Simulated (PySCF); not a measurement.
PBE against B3LYP for molecules with a metal or metalloid centre: HOMO–LUMO gap of the Kohn–Sham levels.

Values in eV, from PySCF. Where two bases are given, the first is that of PBE. B3LYP is a level with its own limits.

```csv
system,basis,PBE,B3LYP,PBE − B3LYP
Al(Cl)2(nPr) singlet,def2-TZVP,5.38,6.99,-1.62
Ge(Me)2(OMe)2 singlet,def2-SVP,5.97,7.79,-1.82
B2(mu-H)2(H)4 singlet,def2-TZVP,5.78,7.86,-2.07
Si(GeH3)2(Me)(OH) singlet,def2-TZVP,4.93,6.48,-1.55
B(Me)(OMe)(iPr) singlet,def2-SVP,5.76,7.75,-1.99
Al(OH)2(SiH3) singlet,def2-TZVP,5.48,6.97,-1.49
Ga(H)2(Vi) singlet,def2-TZVP,4.18,5.82,-1.64
C[Si](C)(C)O[SiH2]N singlet,def2-SVP,6.20,8.03,-1.82
Ga(H)2(iPr) singlet,def2-TZVP,3.76,5.25,-1.49
Al(Me)3(SH2) singlet,def2-TZVP,4.74,6.52,-1.78
Ge(Me)3(SH) singlet,def2-TZVP,5.42,6.91,-1.48
Te(F)(Me) singlet,def2-TZVP,1.96,3.53,-1.57
Ga(F)(Cl)(Me) singlet,def2-TZVP,5.76,7.41,-1.65
B(F)(H)(SH) singlet,def2-TZVP,5.44,7.14,-1.70
Zn(SiH3)(GeH3) singlet,def2-TZVP,3.84,5.05,-1.21
Mg(Me)(SeH) singlet,def2-TZVP,3.82,5.09,-1.27
Al(Vi)(OH)(NH2) singlet,def2-TZVP,4.28,6.16,-1.88
Si(F)2(H)(Ph) singlet,def2-TZVP,4.80,6.26,-1.45
CB(C)[Si](Cl)(Cl)Cl singlet,def2-TZVP,3.89,5.70,-1.80
Sn(H)3(Vi) singlet,def2-TZVP,5.41,7.07,-1.66
B(Me)3 singlet,def2-TZVP,5.89,7.89,-2.00
Ge(NMe2)(SiH3) singlet,def2-TZVP,2.30,3.62,-1.32
Be(H)(iPr) singlet,def2-TZVP,5.00,6.67,-1.66
Sn(H)3(OtBu) singlet,def2-SVP,4.98,6.84,-1.86
```

Task: What do these rows say about the size and sign of the difference from B3LYP?

Result: The mean difference from B3LYP is -1.66 eV (median -1.65) and the mean absolute one 1.66 eV (median 1.65); PBE lies above in 0 and below in 24 of 24 cases. It is closest for Zn(SiH3)(GeH3) singlet (-1.21), Mg(Me)(SeH) singlet (-1.27), Ge(NMe2)(SiH3) singlet (-1.32) and furthest off for B2(mu-H)2(H)4 singlet (-2.07), B(Me)3 singlet (-2.00), B(Me)(OMe)(iPr) singlet (-1.99).
